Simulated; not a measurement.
Results of a calculation; reference values are marked as such.
Fractional charge and spin in the 6p shell of uranium: the spin-up occupation runs from 2 to 3 and the spin-down occupation from 2 to 3; the fullest corner is U2+, [Hg] 5f(up 2, down 2) 6p(up 3, down 3). Level of theory: scalar-relativistic Kohn-Sham, r2SCAN, spin-polarised, spherical densities, finite nucleus; meta-GGA in the generalised Kohn-Sham scheme; Fermi nuclear charge, rms radius of each element as measured or else 0.836 A^(1/3) + 0.57 fm (a radial shooting solver on a logarithmic mesh with Libxc functionals). Energy (eV) above the fullest corner. The planes named below are the two flat planes that join the four corners, with an edge along up + down = one added electron.

| down \ up | 2 | 2.25 | 2.5 | 2.75 | 3 |
|---|---|---|---|---|---|
| 2 | 91.105 | 77.226 | 64.034 | 51.526 | 39.696 |
| 2.25 | 77.226 | 64.111 | 51.673 | 39.909 | 28.812 |
| 2.5 | 64.034 | 51.673 | 39.979 | 28.948 | 18.573 |
| 2.75 | 51.526 | 39.909 | 28.948 | 18.638 | 8.972 |
| 3 | 39.696 | 28.812 | 18.573 | 8.972 | 0.000 |

Corners above the fullest one (they belong to U3+ and the next ion): (up 3, down 2) 39.696 eV, (up 2, down 3) 39.696 eV, (up 2, down 2) 91.105 eV. With half an added electron in each spin the energy lies 0.283 eV from the planes, and with half an added electron in spin up alone -1.366 eV. The planes are only a guide here: the flat-plane condition holds for ground states with one frontier orbital, while this shell lies below other occupied shells, so the corners above the fullest one are inner-hole states and not the ground states of those ions.

Cost: 15 timed runs behind this took 0.42 to 0.54 s of wall time each (median 0.45 s), on one thread (processor not recorded).
